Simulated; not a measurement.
Be(vinyl)2 (C4H6Be). Charge 0, multiplicity 3. Geometry PBE0-D4/def2-SVP, that of the neutral singlet; atoms count from 1.

```xyz
11

Be    0.074    0.148    0.451
C     1.675    0.443    0.068
C     2.048    1.058   -1.069
H     2.504    0.146    0.730
H     1.320    1.404   -1.815
H     3.097    1.254   -1.327
C    -1.534   -0.160    0.792
C    -2.159   -1.282    0.388
H    -2.161    0.541    1.364
H    -1.648   -2.062   -0.191
H    -3.215   -1.490    0.608
```

At PBE0-D4/def2-TZVP a singlet of charge 0 lies 3.85 eV below the triplet at the same geometry.

(1) Estimate the Mulliken populations from the PBE0/def2-TZVP orbitals of the program.

(2) Where does the spin sit?

(3) And the Mayer bond orders between heavy atoms (over 0.3)?

## Answers

(1) 
```json
{"atom": "Be1", "charge (e)": "0.20", "spin (α − β)": "0.18"}
{"atom": "C2", "charge (e)": "-0.16", "spin (α − β)": "-0.01"}
{"atom": "C3", "charge (e)": "-0.31", "spin (α − β)": "0.00"}
{"atom": "H4", "charge (e)": "0.10", "spin (α − β)": "0.00"}
{"atom": "H5", "charge (e)": "0.12", "spin (α − β)": "0.00"}
{"atom": "H6", "charge (e)": "0.12", "spin (α − β)": "0.00"}
{"atom": "C7", "charge (e)": "-0.15", "spin (α − β)": "0.92"}
{"atom": "C8", "charge (e)": "-0.30", "spin (α − β)": "1.05"}
{"atom": "H9", "charge (e)": "0.12", "spin (α − β)": "-0.04"}
{"atom": "H10", "charge (e)": "0.14", "spin (α − β)": "-0.05"}
{"atom": "H11", "charge (e)": "0.13", "spin (α − β)": "-0.05"}
```
Mulliken values depend strongly on the basis.

(2) Summed by element: Be 0.18, C 1.96, H -0.14, of 2 unpaired in all. Largest on single atoms: C8 1.05, C7 0.92, Be1 0.18.

(3) Be1–C2 0.99 (1.67 Å); Be1–C7 1.18 (1.67 Å); C2–C3 1.95 (1.35 Å); C7–C8 1.02 (1.35 Å).
